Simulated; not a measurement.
Cu(C2H4)(vinyl) (C₄H₇Cu). Charge 0, multiplicity 3. Geometry r2SCAN-D4/def2-SVP.

```xyz
12

Cu   -0.036   -0.191   -0.277
C     1.470   -1.400    0.361
C     0.169   -1.864    0.864
H     1.961   -1.962   -0.444
H     2.156   -0.911    1.064
H    -0.068   -1.703    1.923
H    -0.284   -2.761    0.423
C    -0.862    1.296   -1.031
C    -1.052    2.476   -0.440
H    -1.165    1.028   -2.060
H    -0.727    2.696    0.584
H    -1.561    3.298   -0.967
```

The 6-31G sets use Cartesian d functions. B3LYP takes the VWN-RPA correlation. At HF/6-31G the charge 0 triplet is spin-contaminated (final ⟨S²⟩ up to 2.12, 2.00 for a pure state). At PBE0-D4/def2-TZVP a singlet of charge 0 lies 2.60 eV below the triplet, each at its own geometry.

(1) Estimate the α-spin orbital energies around the gap (eV) with HF/6-31G, PBE-D4/def2-TZVP, r2SCAN-D4/def2-TZVP, B3LYP-D4/6-31G, ωB97X-V/def2-TZVP.

## Answers

(1) 
```tsv
orbital	HF/6-31G	PBE-D4/def2-TZVP	r2SCAN-D4/def2-TZVP	B3LYP-D4/6-31G	ωB97X-V/def2-TZVP
HOMO−13	-20.31	-11.48	-11.95	-12.57	-15.96
HOMO−12	-20.09	-11.09	-11.48	-12.39	-15.29
HOMO−11	-19.72	-10.73	-11.15	-11.96	-15.16
HOMO−10	-19.19	-10.19	-10.56	-11.32	-14.36
HOMO−9	-19.12	-8.57	-8.88	-9.82	-13.41
HOMO−8	-16.88	-8.47	-8.81	-9.78	-12.93
HOMO−7	-16.10	-8.26	-8.57	-9.72	-12.74
HOMO−6	-15.48	-7.59	-7.96	-8.99	-12.63
HOMO−5	-15.00	-7.19	-7.51	-8.77	-12.41
HOMO−4	-13.73	-7.02	-7.32	-8.43	-12.00
HOMO−3	-12.92	-6.91	-7.20	-8.19	-11.33
HOMO−2	-9.99	-6.81	-7.06	-7.46	-10.61
HOMO−1	-9.76	-6.22	-6.53	-7.01	-10.04
HOMO	-7.35	-3.13	-3.33	-3.69	-6.10
LUMO	2.37	-1.15	-1.02	0.15	1.81
LUMO+1	3.04	-0.27	0.20	0.21	1.87
LUMO+2	3.28	0.37	0.77	0.86	3.23
LUMO+3	4.88	1.25	2.02	1.66	4.05
LUMO+4	5.50	1.67	2.34	2.11	4.53
LUMO+5	6.63	1.72	2.37	3.06	4.61
β HOMO	-9.44	-6.50	-6.50	-7.05	-9.68
β LUMO	1.97	-5.35	-5.17	-4.09	-2.16
```

Time and hardware: 5 timed runs behind this (inputs of 12 atoms) took 2 to 32 s of wall time each (median 5.5 s), on 2 threads of AMD EPYC 7R13. Of these: B3LYP-D4/6-31G single point, 3.9 s; PBE-D4/def2-TZVP single point, 5.5 s; r2SCAN-D4/def2-TZVP single point, 12 s; wB97X-V/def2-TZVP single point, 32 s. Launch command: `dft run in.yaml --threads 2 --pin off --events-out ev --progress --plain --max-ram 32768MiB --backend cpu`. This isn't a like-for-like benchmark. The hosts were shared with other jobs. The program was a development build.
